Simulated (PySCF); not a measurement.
**What settings do to a single point of Ra(SH)2**

The sound run of Ra(SH)2 (singlet) uses PySCF 2.14.0, RKS PBE, Ra CRENBL with ECP78, S def2-SVP, H def2-SVP; non-relativistic Hamiltonian with scalar-relativistic core potentials where named; density fitting; no spin-orbit coupling, grid (50, 194), threshold 1e-8 Eh and 55 cycles, at the relaxed geometry:

```xyz
5

Ra   -1.7225    0.0000    0.0000
S    -0.0587    0.3722    2.3975
H     1.1652    0.1985    1.8212
S    -0.0587   -0.3722   -2.3975
H     1.1652   -0.1985   -1.8212
```

There Ra1 has a Mulliken charge of 0.84 e and the dipole about the centre of mass is 6.91 D. Each run below changes one thing and starts from free metal ions and neutral atoms unless it says otherwise; with 55 cycles, smearing, a level shift and second-order steps follow where DIIS fails, and their cycles count. Energy shifts count from the sound run.

```
                change    outcome  cycles  energy shift (eV)  largest force component (eV/Å)  charge on Ra1 (e)  dipole about the centre of mass (D)
      threshold 0.0001  converged       8             0.0001                            0.01               0.83                                 6.88
all coordinates × 0.94  converged      11               0.44                            2.26               0.80                                 5.98
         grid (30, 86)  converged      11             0.0124                            0.04               0.83                                 6.91
```

Question: One further run converged with energy shift (eV) 50.05, largest force component (eV/Å) 153.22, charge on Ra1 (e) 2.18, dipole about the centre of mass (D) 8.03. Which change was it?
A. start from a density of up to 30 smeared cycles (not counted)
B. cycle limit 3
C. H3 put 0.8 Å from Ra1, limit 99 cycles

Answer: C.

Question: And the other changes listed?

Answer: 
```csv
change,outcome,cycles,energy shift (eV),largest force component (eV/Å),charge on Ra1 (e),dipole about the centre of mass (D)
cycle limit 3,not converged,3,–,–,–,–
start from a density of up to 30 smeared cycles (not counted),converged,8,0.0000,0.01,0.84,6.91
```

Unsound on purpose, so not properties of the compound: H3 put 0.8 Å from Ra1, limit 99 cycles.

Forces carry noise of the integration grid, about 0.01 to 0.03 eV/Å.

Cost: 8 timed runs behind this (inputs of 5 atoms; 1 unconverged or failed) lasted 0.5 s to 1.7 min of wall time each (median 2.3 s), on 2 threads of Intel Xeon 6975P-C (Granite Rapids). The hosts were shared with other jobs, which can slow a run.
